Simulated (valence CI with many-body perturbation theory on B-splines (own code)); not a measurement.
Mc³³⁺: key properties

Computed by relativistic CI+MBPT: four valence electrons over a frozen Dirac-Fock core [Xe] 4f14 5d10, radial functions for each j: 8 s, 8 p, 9 d, 9 f, 6 g, 3 h, 2 i, with the one-electron correlation potential Σ1, the two-electron term Σ2, the three-electron term Σ3, Breit, model QED; selected CI, second order for the rest, scaled by the run's own slope (own B-spline code, finite nucleus).

The last digits are not significant, and no measured levels were compared; by estimate large intervals hold to a few tenths of a per cent, small ones and those within an open d or f shell to about a per cent. Core correlation moves these levels by up to 15000 cm⁻¹, and in measured spectra 5 to 20 % of such shifts remained as error; rates that hang on mixing are uncertain with them. The start configuration was taken from a lighter ion of the sequence.

Levels are named by their leading jj configuration (3d3/2^4 stands for four electrons in 3d with j = 3/2), which in mixed levels can hold well under half, so a name can repeat and another be missing.

Rates and lifetimes use the calculated energies. Strong lines usually hold to 10 to 20 %, long lifetimes can be off by a factor of two.

Task: What is the ground level?

Result: (5f5/2^4) J=4, composition 40 % 5f⁴ ⁵I + 38 % 5f⁴ ³H + 9 % 5f⁴ ¹G, g = 0.774.

Task: What is the ionisation energy?

Result: 981.34 eV.

Task: Name the longest-lived excited levels whose lifetime is computed, and their main decay.

Result: (5f5/2^4) J=2 at 21348 cm⁻¹ lives 113 s, mostly by E2 to (5f5/2^4) J=4; (5f5/2^3 5f7/2) J=8 at 96930 cm⁻¹ lives 4.68 s, mostly by M1 to (5f5/2^3 5f7/2) J=7; (5f5/2^3 5f7/2) J=7 at 93949 cm⁻¹ lives 826 ms, mostly by M1 to (5f5/2^3 5f7/2) J=6.

Task: How well does LS coupling describe the low levels?

Result: Among the lowest 20 levels the leading LS term, summed over configurations, holds 41 % on average. For single configurations the figures are 41 % in LS and 95 % in jj coupling. Terms mix most in the J = 4 level at 142000 cm⁻¹, where the leading one holds 24 %.

Task: Where does the other parity begin?

Result: At (5f5/2^3 6s) J=4, 124840 cm⁻¹.

The run behind this took 7.1 min of wall time on one thread of Intel Xeon at 2.3 GHz. The host was shared with other jobs, which can slow a run.
